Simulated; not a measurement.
Reactions of C$_{2}$H$_{8}$GeO (`CC[O][GeH3]`).

Isolated molecules relaxed with PBE0-D4/def2-TZVP; ΔE leaves out vibrations. CBS: MP2 limit from def2 TZ/QZ plus the TZ coupled-cluster correction, frozen cores. Functionals use def2-TZVPP. Elements past krypton have def2 core potentials. For Ge, Se, Sn outer-core shells are correlated without core-valence functions, which leaves a few kJ/mol of doubt a bond. Scalar relativity is left out up to krypton. Each species was taken in one conformer, which may not be the lowest.

| reaction | ωB97M-V (kJ/mol) | PBE-D4 (kJ/mol) | CCSD(T)/CBS(def2) (kJ/mol) |
| --- | --- | --- | --- |
| `CC[O][GeH3]` + H₂Se → `[GeH3][SeH]` + `CCO` | -33 | -39 | -32 |
| `CC[O][GeH3]` + `C[Se]C=N` → `C/N=C\[Se]C` + `C[O][GeH3]` | 25 | 17 | 23 |
| `CC[O][GeH3]` + `[SiH3][SeH]` → `[SiH3][Se][GeH3]` + `CCO` | -39 | -46 | -40 |
| `CC[O][GeH3]` + `O[SiH2][SiH2][SnH3]` → `O[SiH2][SiH2][GeH3]` + `CC[O][SnH3]` | 21 | 19 | 18 |
| `CC[O][GeH3]` + `C=C[SiH2]S` → `C=C[SiH2][S][GeH3]` + `CCO` | -29 | -35 | -30 |
| `CC[O][GeH3]` + `C=CCCl` → `Cl[CH2][GeH3]` + `C=COCC` | 53 | 44 | 57 |
| `CC[O][GeH3]` + `NC1(O)C=N1` → `CNC1(O)C=N1` + `C[O][GeH3]` | 44 | 45 | 47 |
| `CC[O][GeH3]` + `NBN` → `CCNBN` + `[OH][GeH3]` | -11 | -12 | -12 |
| `CC[O][GeH3]` + `BNC` → `BN(C)CC` + `[OH][GeH3]` | -17 | -17 | -21 |
| `CC[O][GeH3]` + `OC(O)O` → `OC(O)[O][GeH3]` + `CCO` | -5 | -3 | -3 |

Largest T1 diagnostic: 0.013, for `O[SiH2][SiH2][SnH3]`.

Wall-clock times of runs on species here (3 to 15 atoms): PBE-D4/def2-TZVPP single point (26 runs), 0.4 to 12 s each on 2 to 4 threads, plus one NVIDIA H100 GPU for one of the runs; PBE0-D4/def2-TZVP vibrational analysis (21 runs), 4.5 s to 17 min each on 2 to 4 threads, plus one NVIDIA H100 GPU for one of the runs. They ran on various AMD EPYC, Arm Neoverse and Intel Xeon processors (where recorded). Some hosts and some GPUs were shared, and the program was a development build.
